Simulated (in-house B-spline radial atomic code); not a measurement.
# RPA and G0W0 on wB97X: Mt V (Mt4+)

Configuration [Rn] 5f14 6d5, highest spin, mean-field start wB97X. Computed with an all-electron radial atomic-structure program (B-spline basis): all electrons, scalar-relativistic (spin-free one-electron X2C), finite nucleus, each spin shell either full or empty, empty states to l = 9 with an (l + 1/2)⁻⁴ tail; G0W0 by contour deformation at full frequency.

Without the two-electron picture change, the correlation of inner shells comes somewhat too large for so heavy an element.

Command:
```bash
python run_gw.py task.json out
```
Settings (radii: box in bohr, nucleus in fm):
```
Z                        109
electrons                105
configuration            [Rn] 5f14 6d5
hamiltonian              x2c
method                   wb97x
lmax                     9
rms_radius               6.01962
spin_polarised           True
box_radius               11.96
intervals                66
```

Time taken, with all properties: 15 s on 1 thread of Arm Neoverse V2, with other jobs on the host.

Energies (hartree):

| term | value |
| --- | --- |
| mean-field total | -43684.26912 |
| Hartree-Fock functional on these orbitals | -43667.69616 |
| direct second order | -11.328 |
| second-order exchange | 2.7382 |
| SOSEX correction | 2.6114 |

What is the RPA correlation energy, and what remains with SOSEX?

RPA gives -10.098 hartree (-2.62 eV per electron); RPA + SOSEX gives -7.4866, and the second-order doubles -8.5899 hartree (no singles). RPA lacks exchange-type terms and so overcorrelates at short range.

Quasi-particle levels (eV):

| level | occupied | mean field | Σx - vxc | Σc | QP weight | G0W0 |
| --- | --- | --- | --- | --- | --- | --- |
| 6d up | yes | -51.42 | -2.20 | ? | ? | ? |
| 6p down | yes | -98.04 | -3.74 | -0.26 | 0.941 | -102.03 |
| 5f down | yes | -98.83 | -7.79 | 2.57 | 0.932 | -104.05 |
| 5f up | yes | -99.51 | -8.36 | 3.11 | 0.889 | -104.76 |
| 7s up | no | -40.35 | 1.56 | -1.79 | 0.972 | -40.57 |

G0W0 = mean field + (Σx - vxc) + Σc, with Σc (partial-wave tail included) taken at the quasi-particle energy. Only the outer levels were computed.

Where does G0W0 put 6d up?

At -54.24 eV, with Σc = -0.62 eV and a quasi-particle weight of 0.957. The tabulated removal energy is 50 ± 1.9 eV (NIST, tabulated theory); the calculation leaves out spin-orbit coupling, Breit and QED terms, and what these don't explain is the method's own error.
